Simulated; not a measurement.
Stepwise reaction of `CN[SiH](Cl)Cl` with hydrogen, as a gas-phase model of exchange steps in deposition or etching. ΔE in kJ/mol; ΔG adds harmonic PBE0-D4 terms to CCSD(T)/CBS, at 1 bar.

Gas-phase electronic energies from the program, PBE0-D4/def2-TZVP geometries. CCSD(T)/CBS is the MP2 limit (def2-TZVPP, def2-QZVPP) plus CCSD(T) − MP2 in def2-TZVPP, frozen cores. This one scheme is used for every species. DFT in def2-TZVPP. B3LYP here is the variant with VWN-RPA as its local correlation; programs differ in this. One conformer a species, not always the lowest.

| step | reaction | PBE-D4 | B3LYP-D4 | ωB97M-V | CCSD(T)/CBS | ΔG(500 K) |
| --- | --- | --- | --- | --- | --- | --- |
| 1 | `CN[SiH](Cl)Cl` + H₂ → `CN[SiH2]Cl` + HCl | 83.4 | 82.1 | 84.5 | 83.1 | 78.0 |

(1) Give the row of step 2, `CN[SiH2]Cl` + H₂ → `CN[SiH3]` + HCl. (Estimate.)

(2) By hand: ΔE of the 2 steps together at CCSD(T)/CBS.

Results:

(1) Computed: 
| step | reaction | PBE-D4 | B3LYP-D4 | ωB97M-V | CCSD(T)/CBS | ΔG(500 K) |
| --- | --- | --- | --- | --- | --- | --- |
| 2 | `CN[SiH2]Cl` + H₂ → `CN[SiH3]` + HCl | 98.2 | 96.8 | 98.5 | 98.1 | 89.0 |

(2) (83.1) + (98.1) = 181.2 kJ/mol, or 90.6 kJ/mol a step.

In ΔE each step is higher than the one before. All are uphill at CCSD(T)/CBS. ΔG lies between 78.0 and 89.0 kJ/mol a step. PBE-D4 differs from CCSD(T)/CBS by 0.1 to 0.3 kJ/mol a step. Only this route is followed, and other bonds may react first. Isolated molecules leave out the surface, adducts and barriers. Largest T1 diagnostic: 0.010.

Wall times of runs on species here (2 to 10 atoms): CCSD(T)/def2-QZVPP single point (2 runs), 0.15 to 0.95 s each on 2 threads; B3LYP-D4/def2-TZVPP single point (5 runs), 0.1 to 8 s each on 2 to 4 threads; MP2/def2-QZVPP single point (3 runs), 19 to 35 s each on 2 to 4 threads; PBE0-D4/def2-TZVP vibrational analysis (5 runs), 0.15 s to 2.8 min each on 2 to 4 threads. The processor was Intel Xeon Platinum 8488C (where recorded). Some hosts were shared with other jobs. The program was a development build.
